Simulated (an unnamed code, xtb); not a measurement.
**Ligand exchange: Ga(CH3)2(NH2) + C3H7N → Ga(CH3)(NH2)2 + C4H8**

Gas-phase species: Ga(CH3)2(NH2), singlet; C3H7N (allylamine) `C=CCN`, singlet; Ga(CH3)(NH2)2, singlet; C4H8 (1-butene) `C=CCC`, singlet. The partners trade CH3 for NH2: Ga–CH3 and C–NH2 bonds give way to Ga–NH2 and C–CH3.

Shapes, held fixed at every level: PBE0-D4/def2-TZVP. Flexible molecules stand in one conformer, not always the lowest. Programs: unnamed code, xtb 6.7.1. Electronic energies: no zero-point or thermal term.

| level | kind | ΔE (kJ/mol) | less CCSD(T)/def2-TZVPP |
| --- | --- | --- | --- |
| GFN2-xTB | semi-empirical | -103.8 | -19.3 |
| HF/def2-TZVPP | Hartree–Fock | -91.3 | -6.8 |
| B3LYP-D4/def2-TZVPP | global hybrid | -82.8 | +1.7 |
| PBE0-D4/def2-TZVPP | global hybrid | -80.8 | +3.7 |
| wB97X-V/def2-TZVPP | range-separated hybrid | -83.9 | +0.6 |
| B2PLYP/def2-TZVPP | double hybrid | -85.4 | -0.9 |
| MP2/def2-SVP | perturbation theory | -90.8 | -6.3 |
| CCSD/def2-SVP | coupled cluster or CI | -86.8 | -2.3 |
| CCSD(T)/def2-TZVPP | coupled cluster or CI | -84.5 | 0.0 |

The highest level, CCSD(T)/def2-TZVPP, gives ΔE = -84.5 kJ/mol; the levels span -103.8 to -80.8. The column of differences is taken from that level and isn't an error. No measured value is set beside it here. Relativity is left out for Ga. Outer-core shells of Ga are correlated, in sets that cover them unevenly.

Hardware: 1 to 4 threads of various AMD EPYC, Arm Neoverse and Intel Xeon processors (where recorded). The unnamed code was a development build.
